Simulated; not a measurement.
Correlation energies from several functionals, in hartree. Species: Li+ [He]; Cn [Rn] 5f14 6d10 7s2; Mc [Rn] 5f14 6d10 7s2 7p3; As [Ar] 3d10 4s2 4p3; Sb [Kr] 4d10 5s2 5p3. Method: non-relativistic Kohn-Sham, PBE, spin-polarised, spherical densities, point nucleus; computed with a radial shooting solver on a logarithmic mesh with Libxc functionals. Every spin shell is full or empty, so the densities are truly spherical. Functionals are evaluated on that one density, not self-consistently.

| functional | Li+ | Cn | Mc | As | Sb |
|---|---|---|---|---|---|
| PW92 | -0.13413 | -12.205 | -12.518 | -2.9270 | -4.8336 |
| VWN5 | -0.13477 | -12.251 | -12.566 | -2.9411 | -4.8551 |
| PZ | -0.13351 | -12.223 | -12.535 | -2.9214 | -4.8305 |
| Chachiyo | -0.13087 | -12.085 | -12.395 | -2.8820 | -4.7689 |
| PBE | -0.044146 | -7.4206 | -7.6186 | -1.5581 | -2.7024 |
| LYP | -0.047682 | -6.2578 | -6.3906 | -1.5567 | -2.5542 |
| P86 | -0.044681 | -8.2945 | -8.5161 | -1.7725 | -3.0653 |
| PW91 | -0.049990 | -7.9250 | -8.1368 | -1.6918 | -2.9194 |
| OP (B88) | -0.060454 | -6.1745 | -6.3060 | -1.4963 | -2.4749 |
| SCAN | -0.040212 | -7.4755 | -7.6690 | -1.5690 | -2.6999 |

Time and hardware: 5 timed runs behind this took 0.12 to 0.57 s of wall time each (median 0.33 s), on one thread (processor not recorded).
